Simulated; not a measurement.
Values are calculated unless marked as measured or tabulated.
Re I, configuration [Xe] 4f14 5d5 6s2 (the NIST ground configuration).

Level of theory: non-relativistic Kohn-Sham, exchange-only LDA, spin-polarised, spherical densities, point nucleus; open shells are filled with parallel spins first (spin-orbit coupling, left out, can overturn this in heavy ions); relativity is left out, which matters for an element this heavy (a radial shooting solver on a logarithmic mesh with Libxc functionals).

Energy parts (hartree):
total: -15772.6624
kinetic: 15772.6624
electron-nucleus: -37581.8036
Hartree: 6334.4330
exchange: -297.9542

Orbitals (lengths in bohr, moments of r in powers of bohr; r(90%) holds 90 % of the orbital's charge):
orbital,occ.,eigenvalue (hartree),r(90%)
1s up,1,-2407.553,0.0359
1s down,1,-2407.553,0.0359
2s up,1,-397.0025,0.131
2s down,1,-396.9929,0.131
2p up,3,-380.8944,0.116
2p down,3,-380.8868,0.116
3s up,1,-91.07445,0.316
3s down,1,-91.07015,0.316
3p up,3,-83.55909,0.307
3p down,3,-83.55478,0.307
3d up,5,-69.50104,0.280
3d down,5,-69.49457,0.280
4s up,1,-18.38843,0.690
4s down,1,-18.37938,0.690
4p up,3,-15.23008,0.708
4p down,3,-15.22037,0.708
4d up,5,-9.45302,0.752
4d down,5,-9.44108,0.751
5s up,1,-2.55670,1.64
5s down,1,-2.45271,1.62
4f up,7,-1.86709,0.926
4f down,7,-1.84674,0.917
5p up,3,-1.62740,1.84
5p down,3,-1.51019,1.82
5d up,5,-0.26636,2.89
6s up,1,-0.18065,4.91
5d down,0,-0.13543,3.22
6s down,1,-0.11761,5.86

The highest occupied level is 6s down at -3.200 eV. The configuration is held as typed, so some empty levels lie below it. Spin moment in Bohr magnetons: 5. The spin density at the nucleus is 0.757 e/bohr^3 (1s -0.050, 2s -0.164, 3s -0.131, 4s 0.003, 5s -3.712, 6s 4.810). Virial ratio -V/T = 2.00000. The electron density at the nucleus is 3.017e+05 e/bohr^3.

The calculation behind this needed 0.4 s (wall time) on one thread (processor not recorded).
